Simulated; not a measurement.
The curium ion Cm+, configuration [Rn] 5f5 7s2 7p2 (not the ground configuration). All-electron calculation, scalar-relativistic Kohn-Sham, PBE, spin-unpolarised, spherical densities, finite nucleus; Fermi nuclear charge, rms radius 5.8153 fm. Program: a radial shooting solver on a logarithmic mesh with Libxc functionals.

Radial electron density D(r) = 4 pi r^2 rho(r):

r (bohr),D(r) (e/bohr)
0.001168,33.47
0.001371,40.46
0.001609,48.56
0.001888,57.80
0.002216,68.13
0.0026,79.41
0.003051,91.34
0.00358,103.5
0.004202,115.2
0.004931,125.6
0.005786,133.9
0.00679,139.1
0.007968,140.7
0.009351,138.6
0.01097,133.6
0.01288,127.5
0.01511,123.3
0.01773,124.0
0.02081,132.0
0.02442,147.4
0.02866,166.9
0.03363,183.9
0.03947,191.2
0.04632,185.1
0.05435,169.1
0.06378,154.4
0.07485,152.8
0.08854,167.4
0.1039,183.2
0.1219,181.9
0.1431,157.8
0.1679,127.8
0.1971,115.9
0.2312,126.2
0.2714,136.3
0.3185,123.8
0.3737,91.63
0.4386,61.88
0.5146,48.30
0.6039,45.16
0.7087,40.76
0.8317,32.10
0.976,23.39
1.145,17.42
1.344,13.18
1.577,9.219
1.851,5.649
2.172,3.261
2.549,2.166
2.991,1.770
3.51,1.460
4.119,1.028
4.834,0.5788
5.673,0.2570
6.657,0.08916
7.813,0.02321
9.168,0.004272
10.76,0.0005261

D(r) has 4 maxima, at r = 0.00784, 0.0398, 0.112, 0.274 bohr, and minima at 0.0161, 0.0702, 0.195 bohr, inside which lie 1.82, 10.78, 30.14 electrons.

The run behind this took 0.23 s (wall time) on one thread of Arm Neoverse N1. The host was shared with other jobs, which can slow a run.
